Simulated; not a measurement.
Reactions of `[CH3][Sn][OH]`.

Gas-phase electronic energies from the program, PBE0-D4/def2-TZVP geometries. CCSD(T)/CBS adds triple-zeta CCSD(T) − MP2 to the extrapolated MP2 energy (def2 sets, frozen cores). This one scheme is used for every species. def2 core potentials past Kr. For Br, Ge, Sn outer-core shells are correlated without core-valence functions, which leaves a few kJ/mol of doubt a bond. Scalar relativity is left out up to krypton. One conformer a species, not always the lowest.

(1) Order these by ΔE at CCSD(T)/CBS, lowest first. (An estimate is asked.)
A. `[CH3][Sn][OH]` + HBr → `[CH3][Sn][Br]` + H₂O
B. `[CH3][Sn][OH]` + `C[NH][Al]([F])[Cl]` → `[OH][Sn][F]` + `C[NH][Al]([CH3])[Cl]`
C. `[CH3][Sn][OH]` + CH₃OH → `C[O][Sn][OH]` + CH₄
D. `[CH3][Sn][OH]` + HBr → `[OH][Sn][Br]` + CH₄
E. `[CH3][Sn][OH]` + `C[O][GeH]([OH])[OH]` → `C[O][Sn][CH3]` + `[OH][GeH]([OH])[OH]`
F. `[CH3][Sn][OH]` + NH₃ → `[CH3][Sn][NH2]` + H₂O
G. `[CH3][Sn][OH]` + `O[SiH2][SiH2]Br` → `[CH3][Sn][Br]` + `O[SiH2][SiH2]O`
H. `[CH3][Sn][OH]` + `O[SiH3]` → `[OH][Sn][O][SiH3]` + CH₄

Largest T1 diagnostic: 0.018, for `[OH][Sn][F]`.

Results:

(1) D (-1.91 eV), H (-1.40 eV), C (-1.14 eV), A (-0.93 eV), G (-0.72 eV), E (0.00 eV), F (+0.19 eV), B (+0.39 eV).

Wall-clock times of runs on species here: PBE0-D4/def2-TZVP vibrational analysis (20 runs), 0.8 s to 3.4 min each. They ran on 2 to 4 threads of various AMD EPYC and Arm Neoverse processors (where recorded), plus one NVIDIA H100 GPU for one of the runs. Some shared hosts and GPUs; development build.
